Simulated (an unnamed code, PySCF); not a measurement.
Process, species as SMILES: [CH3][Ge]([Br])([Br])[Br] [tribromo(methyl)germane] -> [CH3][Ge]([Br])[Br] + Br atom (the Br-Ge bond at the site shown breaks; other sites are not compared here)
Structures are relaxed separately at B3LYP-D3(BJ)/def2-TZVP in the unnamed code. Frequencies are from the unnamed code or PySCF.

Wanted: bond dissociation energy (0 K, with B3LYP-D3(BJ) harmonic zero-point energies), in kJ/mol. Valence correlation only, unless marked. Open shells are spin-unrestricted. Spin-orbit coupling is left out. The frozen core is the preceding noble-gas configuration, with the filled d and f shells of earlier blocks. Non-relativistic. CBS marks a two-point X^-3 extrapolation of the correlation energy; Hartree-Fock from the larger set.

| level | program | bond dissociation energy (kJ/mol) |
|---|---|---|
| SVWN5/def2-TZVPD | unnamed code | ? |
| RPA@PBE/cc-pVQZ | unnamed code | ? |
| SCS-MP2/cc-pVTZ | unnamed code | 344.5 |
| SCS-MP2/cc-pVQZ | unnamed code | 356.1 |
| CCSD/aug-cc-pVQZ | unnamed code | ? |
| CCSD(T)/CBS(aug-cc-pVTZ,aug-cc-pVQZ) | unnamed code | 355.8 |

Problem. What belongs in the gaps?

Solution. 
- SVWN5/def2-TZVPD, bond dissociation energy (kJ/mol): 392.3
- RPA@PBE/cc-pVQZ, bond dissociation energy (kJ/mol): 308.4
- CCSD/aug-cc-pVQZ, bond dissociation energy (kJ/mol): 339.5
